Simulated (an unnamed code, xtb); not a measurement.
One start relaxed at several levels (xtb for GFN2-xTB, else the unnamed code in def2-TZVP with def2 ECPs; the unnamed code runs restricted): O3Zr, start arrangement: centred triangle, atoms in the order O-O-O-Zr.

```xyz
4

O      0.0000     0.0000     0.0000
O     -0.0906     1.2626    -1.1589
O     -1.3661    -0.3752     0.9687
Zr     1.4567    -0.8874     0.1902
```
Charge 0, spin multiplicity 1.

The start has about C2v symmetry, which a relaxation tends to keep; saddle points are then followed down their imaginary modes, and whether a run stops on one can hang on numerical noise. Bonds are judged by distance (1.2 times the sum of covalent radii, 1.32 for bridging hydrogen, 1.5 where pieces are held stiffly; atoms across a flat four-ring of two O, N, S or halogen bridges, and doubly bridged s-block atoms, are not joined).

```tsv
level	first stationary point	lowering from it (kcal/mol)	final structure	point group	O–O bonds (Å)	O–Zr bonds (Å)	lowest mode (cm⁻¹)	rough cost (core-s, shared machine)
GFN2-xTB	saddle of order 2, 297i, 24i cm⁻¹	57.7	planar, 5 bonds (2 O with 2 neighbours, 1 O with 3 neighbours, 1 Zr with 3 neighbours)	C2v	1.428	1.880 to 2.373	104	-
B3LYP (VWN5)-D3(BJ)	first-order saddle, 187i cm⁻¹	16.4	[?]	[?]	[?]	[?]	[?]	200
```

**Question.** Estimate the withheld B3LYP (VWN5)-D3(BJ) entries.

**Answer.** 
- B3LYP (VWN5)-D3(BJ), final structure: three-dimensional, 4 bonds (1 O with 1 neighbour, 2 O with 2 neighbours, 1 Zr with 3 neighbours)
- B3LYP (VWN5)-D3(BJ), point group: Cs
- B3LYP (VWN5)-D3(BJ), O–O bonds (Å): 1.493
- B3LYP (VWN5)-D3(BJ), O–Zr bonds (Å): 1.763 to 1.966
- B3LYP (VWN5)-D3(BJ), lowest mode (cm⁻¹): 191

Spin–orbit coupling is left out, which matters for heavy atoms. The multiplicity was held at 1; other spin states were not compared, and one may lie lower.
GFN2-xTB: Another start of this set ends 77.8 kcal/mol lower at this level (three-dimensional, 4 bonds (1 O with 1 neighbour, 2 O with 2 neighbours, 1 Zr with 3 neighbours); Cs).
